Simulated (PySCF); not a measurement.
Species: (ClZn-mu-SMe)2, C2H6Cl2S2Zn2 (singlet state).
Geometry (PBE0-D3(BJ)/def2-SVP, Å), atoms numbered from 1 in this order:
```
atom  x, y, z in Å
Zn1   -1.334    0.675    0.629
Cl2   -2.997   -0.314   -0.281
S3     0.054    2.199   -0.488
C4    -0.162    1.585   -2.206
Zn5    1.504    0.568    0.379
Cl6    3.086   -0.452   -0.630
S7     0.194   -0.074    2.228
C8     0.081   -1.890    2.031
H9    -0.997    0.873   -2.250
H10    0.765    1.105   -2.544
H11   -0.387    2.448   -2.845
H12   -0.763   -2.248    2.636
H13    1.013   -2.336    2.399
H14   -0.077   -2.182    0.985
```

The calculation used PySCF, delta-SCF UKS SCAN, pcX-2 on the ionised atom (unc-x2c-TZVPall on a metal), pcseg-1 elsewhere, spin-free X2C. Each binding energy is the total energy of the core-ionised species, with the hole localised on one atom, minus that of the ground state; both are solved self-consistently, so orbital relaxation is included.

Some binding energies are withheld.

| atom(s) | bonded to | level | binding energy (eV) |
| --- | --- | --- | --- |
| C4/C8 | S and 3 H | C 1s | 291.73 |
| S3/S7 | C and 2 Zn | S 1s | ? |
| Cl2/Cl6 | Zn | Cl 1s | ? |
| Cl2/Cl6 | Zn | Cl 2p3/2 | 204.84 |

(1) What is the S 1s binding energy of S3/S7?

(2) Fill in Cl 1s for Cl2 (atom 2)/Cl6.

(3) Give the binding energy of S 1s of S3/S7 in hartree and in kJ/mol.

## Answers

(1) 2477.12 eV (sulfur bonded to C and 2 Zn).

(2) 2827.45 eV (chlorine bonded to Zn).

(3) 2477.12 eV = 91.0325 Eh = 239006 kJ/mol.

One atom of each set of topologically equivalent atoms was ionised and stands for the set; in this conformer not all members are related by symmetry, and their own values weren't computed. Not every level is listed. For 2p shells one spin-free hole was relaxed; a mean-field spin–orbit operator and the ground-state splitting of the three 2p orbitals were then diagonalised within the shell. The shell's mean is (2 × 2p3/2 + 2p1/2)/3, and the degeneracies 2j + 1 give areas of 2:1. 2p1/2 minus 2p3/2 (ligand field included): Cl 1.65 eV. No level of zinc is listed. Geometry: PBE0-D3(BJ)/def2-SVP; no solvent, vibrations or thermal averaging. Metal 2p energies of this one-determinant scheme are less reliable than its 1s energies.

Cost: the PySCF run behind this (14 atoms in its input) needed 1.9 min on one thread of Arm Neoverse V2, with a peak memory of 1 GiB. The host was shared with other jobs.
